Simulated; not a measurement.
Effect of the nuclear size on the californium ion Cf+, [Rn] 5f10 7s1. Calculated with a radial shooting solver on a logarithmic mesh with Libxc functionals: Dirac Kohn-Sham, LDA (Slater exchange, Perdew-Wang correlation), spin-unpolarised, spherical densities, finite nucleus; open shells fill j = l - 1/2 first; Fermi nuclear charge, rms radius 5.84 fm. The rms radius is varied about that value; shifts are against it.

rms radius (fm)  total energy shift (eV)  density at nucleus (e/bohr^3)  1s1/2 shift (meV)  2s1/2 shift (meV)  5p1/2 shift (meV)  6s1/2 shift (meV)  6p1/2 shift (meV)  7s1/2 shift (meV)  7p1/2 (empty) shift (meV)
5.189                               -137                      1.106e+07             -52100              -9390              -13.4              -32.1              -1.15              -2.89                      0.456
5.5747                             -57.1                      1.055e+07             -21700              -3900              -5.60              -13.4             -0.480              -1.20                      0.189
5.8435                                 0                      1.023e+07              0.000              0.000              0.000              0.000              0.000              0.000                      0.000
6.2409                              86.1                      9.796e+06              32700               5880               8.47               20.1              0.728               1.81                     -0.285
6.5213                               148                      9.516e+06              56200              10100               14.6               34.6               1.25               3.11                     -0.489

Slopes of the eigenvalues against <r^2> in GHz/fm^2, as finite differences over the two radii next to the reference (eigenvalue slopes, not the field-shift constants of lines): 1s1/2 1670000, 2s1/2 301000, 5p1/2 432, 6s1/2 1030, 6p1/2 37.1, 7s1/2 92.4, 7p1/2 (empty) -14.6.

Cost: 5 timed runs behind this took 0.24 to 0.28 s of wall time each (median 0.26 s), on one thread (processor not recorded).
